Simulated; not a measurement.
Reaction (formal exchange of groups at the Si–O bond): `[AlH2][O][SiH2]Br` + `C#COC` → `C#CO[SiH2]Br` + `C[O][AlH2]`

Program: an electronic-structure code. Geometries: PBE0-D4/def2-TZVP. ΔE: electronic, gas phase. CBS: MP2 limit from def2 TZ/QZ plus the TZ coupled-cluster correction, frozen cores. This one scheme is used for every species. For Br outer-core shells are correlated without core-valence functions, which leaves a few kJ/mol of doubt a bond. Scalar relativity is left out up to krypton. Each species was taken in one conformer, which may not be the lowest.

| level | ΔE (eV) |
| --- | --- |
| CCSD(T)/def2-TZVPP | 0.53 |
| MP2/def2-QZVPP | 0.54 |

Problem. What does CCSD(T)/CBS give? (Best estimate.)

Solution. Computed: +0.53 eV. The listed levels differ from it by 0.00, 0.01 eV.

Largest T1 diagnostic among the species: 0.012.

From PBE to PBE0 (25 % exact exchange), in def2-TZVPP and without D4, ΔE moves by +0.04 eV. In def2-TZVPP, CCSD(T) changes the Hartree–Fock value by −0.10 eV (the triples alone add −0.01 eV) and MP2 changes it by −0.10 eV.

CCSD(T)/CBS has its own doubt, a few kJ/mol and more with outer-core shells, so smaller differences from it don't rank the levels.

Wall-clock times of runs on species here (8 atoms): PBE0-D4/def2-TZVPP single point (4 runs), 0.9 to 3.8 s each on 2 to 4 threads; PBE0-D4/def2-TZVP vibrational analysis (2 runs), 27 s to 2.1 min each on 4 threads. They ran on various Arm Neoverse and Intel Xeon processors (where recorded). Some hosts were shared, so the times are rough. The program was a development build.
